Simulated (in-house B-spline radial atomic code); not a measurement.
# Rf73+: [Ar] 3d10 4s2 4p1

Level of theory: Dirac-Kohn-Sham BP86, spherical fractional occupations, Fermi nucleus of rms radius 5.95324 fm; calculated with a B-spline radial code for spherical atoms.

Effective charges: Z_r = [3n² - l(l+1)]/(2<r>) from the radius, Z_e = n√(-2ε) from the energy, and Slater's rules. Values are occupation-weighted means over j. An effective charge above Z reflects the relativistic contraction of the inner shells.

| shell | electrons | ε (eV) | <r> (bohr) | Z_r | Z_e | Slater |
| --- | --- | --- | --- | --- | --- | --- |
| 1s | 2 | -162260 | 0.01125 | 133.39 | 109.21 | 103.70 |
| 2s | 2 | -35855 | 0.04616 | 130.00 | 102.67 | 99.85 |
| 2p | 6 | -30156 | 0.04449 | 112.38 | 94.16 | 99.85 |
| 3s | 2 | -12843 | 0.1193 | 113.13 | 92.17 | 92.75 |
| 3p | 6 | -11248 | 0.1241 | 100.69 | 86.26 | 92.75 |
| 3d | 10 | -9847.1 | 0.115 | 91.29 | 80.71 | 82.85 |
| 4s | 2 | -6359.3 | 0.2364 | 101.52 | 86.48 | 78.00 |
| 4p | 1 | -5753.5 | 0.2489 | 92.40 | 82.26 | 78.00 |

The least bound orbital is 4p3/2 at -5540 eV, and it is also the most diffuse (<r> = 0.2582 bohr).

Spin-orbit splittings of the orbital energies (j = l + 1/2 above j = l - 1/2 when positive): 2p 7229 eV, 3p 1792 eV, 3d 340 eV, 4p 639.8 eV.

For the 1s electron the small component carries 17.1 % of the norm, the zero-frequency Breit interaction raises the level by 786.3 eV, self-energy by 590.9 eV, and vacuum polarisation lowers it by 180 eV.

Run time: the run behind this took 0.86 s on one thread (processor not recorded).
